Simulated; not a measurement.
Reactions of CH$_{5}$AlBF, SMILES `C[BH][AlH][F]`.

Calculated with an electronic-structure code (gas phase, PBE0-D4/def2-TZVP geometries, no zero-point term in ΔE). CCSD(T)/CBS adds triple-zeta CCSD(T) − MP2 to the extrapolated MP2 energy (def2 sets, frozen cores). This one scheme is used for every species, atoms too. DFT in def2-TZVPP. Open shells (•) are unrestricted, without spin–orbit coupling. Spin–orbit coupling would lower the free atoms: a little for Al, B, C, F. For Se outer-core shells are correlated without core-valence functions, so the limit isn't a true one: a few kJ/mol of doubt a bond, and 10 to 20 or more in all where bonds break to atoms. Scalar relativity is left out up to krypton. One conformer a species, not always the lowest.

| reaction | PBE-D4 (eV) | ωB97X-V (eV) | CCSD(T)/CBS(def2) (eV) |
| --- | --- | --- | --- |
| `C[BH][AlH][F]` + H₂O → `O[BH][AlH][F]` + CH₄ | -1.44 | -1.46 | -1.41 |
| `C[BH][AlH][F]` → `C[B](F)[AlH2]` | 0.41 | 0.47 | 0.54 |
| `C[BH][AlH][F]` → Al• + B• + C• + F• + 5 H• | 32.98 | 32.80 | 32.70 |
| `C[BH][AlH][F]` + `[SiH3]S` → `[F][AlH][S][SiH3]` + `BC` | -1.50 | -1.56 | -1.62 |
| `C[BH][AlH][F]` + `BS[SiH3]` → `BS[SiH2]BC` + `[F][AlH2]` | -0.22 | -0.17 | -0.19 |
| `C[BH][AlH][F]` + `CNC` → `C[N](C)[AlH][F]` + `BC` | -1.19 | -1.29 | -1.33 |
| `C[BH][AlH][F]` + `OC=[Se]` → `CBOC=[Se]` + `[F][AlH2]` | -1.51 | -1.63 | -1.67 |
| `C[BH][AlH][F]` + `CN[SiH3]` → `C[N]([SiH3])[AlH][F]` + `BC` | -1.23 | -1.34 | -1.40 |
| `C[BH][AlH][F]` + H₂O → `C[BH][AlH][OH]` + H–F | 0.51 | 0.53 | 0.52 |
| `C[BH][AlH][F]` + H₂ → `C[BH][AlH2]` + H–F | 1.74 | 1.79 | 1.79 |

Largest T1 diagnostic: 0.018, for Al•.

Wall times of runs on species here (2 to 13 atoms): PBE-D4/def2-TZVPP single point (21 runs), 0.1 to 5.5 s each; wB97X-V/def2-TZVPP single point (21 runs), 0.15 to 17 s each; PBE0-D4/def2-TZVP relaxation (21 runs), 0.15 s to 2.2 min each; PBE0-D4/def2-TZVP vibrational analysis (18 runs), 0.15 s to 2.8 min each. They ran on 2 to 4 threads of various AMD EPYC, Arm Neoverse and Intel Xeon processors (where recorded). Some hosts were shared, and the program was a development build.
